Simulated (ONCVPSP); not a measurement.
LDA (Perdew-Zunger) ONCV dataset for Cm (Z = 96), scalar-relativistic all-electron reference.

* Element: curium
* Generator: ONCVPSP 4.0.1
* Type: optimised norm-conserving Vanderbilt (ONCV)
* Functional: LDA (Perdew-Zunger)
* Relativity: scalar-relativistic
* Frozen core: [Xe] 4f14 5d10
* Valence charge: 18
* Reference configuration: 5f7 6s2 6p6 6d1 7s2
* Partial waves: 6s+7s: rc 2.40 bohr, ncon 3, nbas 8, qcut 5.9 1/bohr, 2 projectors; 6p: rc 2.55 bohr, ncon 4, nbas 8, qcut 4.6 1/bohr, 2 projectors, debl 3.8 Ha; 6d: rc 3.70 bohr, ncon 4, nbas 8, qcut 4.7 1/bohr, 1 projector; 5f: rc 1.75 bohr, ncon 5, nbas 9, qcut 9 1/bohr, 1 projector
* Local potential: polynomial inside 1.55 bohr (lpopt 5, dvloc0 0 Ha)
* Core correction: Teter function fitted to the true core (icmod 2), fcfact 0.2

Poles of the logarithmic derivatives, all-electron (AE) and pseudo (PS). s: poles at -2.0, 2.6 (AE) and -2.0, 2.7 (PS) Ha. p: poles at -0.7, 3.3 (AE) and -0.7, 3.2, 4.9 (PS) Ha. d: poles at 0.1, 1.7, 4.4 (AE) and 0.1, 1.6, 2.9 (PS) Ha. f: poles at 0.2 (AE) and 0.2 (PS) Ha. Test radii: s 2.43, p 2.59, d 3.76, f 1.78 bohr.

- Cutoffs needed: 38 Ha and 70 Ha (the cutoffs (Ha) at which the residual kinetic energy of the hardest occupied pseudo-wave falls to 1 and 0.1 mHa per electron)
- Ghost test: no bound ghost flagged; GHOST(+) flagged for s at 28.0 eV, p at 131.8 eV
- Configuration tests: 1 of 4 tests not solved or not reliable
- rms error of d²Exc/dni dnj: 4.76 mHa without and 1.71 mHa with the model core

The ONCVPSP run behind this took 6.4 s of wall time on one thread (processor not recorded).
